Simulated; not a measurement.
Reactions of C3H10Si2 (`C[Si]1([SiH3])CC1`).

Gas-phase electronic energies from the program, PBE0-D4/def2-TZVP geometries. CCSD(T)/CBS is the MP2 limit (def2-TZVPP, def2-QZVPP) plus CCSD(T) − MP2 in def2-TZVPP, frozen cores. This one scheme is used for every species. Triplets are unrestricted, without spin–orbit coupling. Each species was taken in one conformer, which may not be the lowest.

Order these by ΔE at CCSD(T)/CBS, lowest first. (Estimate.)
A. `C[Si]1([SiH3])CC1` + `[AlH3]` → `C[Si]1([AlH2])CC1` + SiH₄
B. `C[Si]1([SiH3])CC1` + `COB(Cl)Cl` → `C[Si]1(C)CC1` + `[SiH3]OB(Cl)Cl`
C. `C[Si]1([SiH3])CC1` + CH₄ → `C[Si]1(C)CC1` + SiH₄
D. `C[Si]1([SiH3])CC1` → `[SiH3]CC1C[SiH2]1`
E. `C[Si]1([SiH3])CC1` + HCl → `C[Si]1(Cl)CC1` + SiH₄
F. `C[Si]1([SiH3])CC1` + H₂ → `[SiH3][SiH]1CC1` + CH₄
G. `C[Si]1([SiH3])CC1` + H–F → `F[Si]1([SiH3])CC1` + CH₄
H. `C[Si]1([SiH3])CC1` → `[SiH3][SiH]1CC1` + `[CH2]` (triplet)

B (-174.2 kJ/mol), G (-122.7 kJ/mol), E (-91.7 kJ/mol), F (-26.6 kJ/mol), A (-12.7 kJ/mol), C (+13.0 kJ/mol), D (+58.4 kJ/mol), H (+476.6 kJ/mol).

Largest T1 diagnostic: 0.012, for `C[Si]1([AlH2])CC1`.

Wall-clock times of runs on species here (2 to 15 atoms): PBE0-D4/def2-TZVPP single point (16 runs), 0.05 to 6 s each; CCSD(T)/def2-TZVPP single point (16 runs), 0.1 s to 22 min each. They ran on 2 to 4 threads of various AMD EPYC and Arm Neoverse processors (where recorded). Some hosts were shared, so the times are rough. The program was a development build.
